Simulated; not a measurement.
Exchange energies: the exact (Fock) value of the Kohn-Sham orbitals and density-functional approximations, as 100 (|E| - |E exact|)/|E exact|, negative where the magnitude is too small. Species: Mg+ [Ne] 3s1; Ti4+ [Ar]; Zn18+ [Ne] 3s2; Pd [Kr] 4d10; C3+ [He] 2s1. Calculated with a radial shooting solver on a logarithmic mesh with Libxc functionals: non-relativistic Kohn-Sham, exchange-only LDA, spin-polarised, spherical densities, point nucleus. Every spin shell is full or empty, so the densities are truly spherical. Functionals are evaluated on that one density, not self-consistently.

| functional | Mg+ | Ti4+ | Zn18+ | Pd | C3+ |
|---|---|---|---|---|---|
| exact (hartree) | -15.7544 | -39.5934 | -49.5592 | -138.777 | -3.91469 |
| LDA | -8.54 | -7.27 | -7.78 | -4.93 | -13.31 |
| PBE | -0.41 | -0.54 | -0.57 | -0.35 | -1.28 |
| revPBE | +0.10 | -0.20 | -0.16 | -0.20 | +0.04 |
| PW86 | +0.78 | +0.33 | +0.40 | -0.07 | +0.45 |
| OPTX | +0.08 | +0.22 | +0.13 | +1.22 | -0.15 |
| WC | -1.61 | -1.42 | -1.57 | -0.81 | -3.31 |
| AM05 | -7.32 | -6.44 | -6.80 | -4.58 | -10.39 |
| SOGGA | -3.66 | -3.28 | -3.48 | -2.26 | -5.77 |
| EV93 | +1.85 | +0.75 | +1.09 | -0.17 | +4.38 |
| TPSS | +0.46 | +0.13 | +0.11 | -0.17 | +0.37 |
| r2SCAN | +0.18 | 0.00 | -0.14 | -0.03 | -0.15 |
| MS2 | +0.34 | -0.04 | -0.04 | -0.49 | +0.43 |
| MVS | -0.07 | -0.18 | -0.45 | +0.11 | -0.24 |

Run times: 5 timed runs behind this took 0.1 to 0.29 s of wall time each (median 0.15 s), on one thread (processor not recorded).
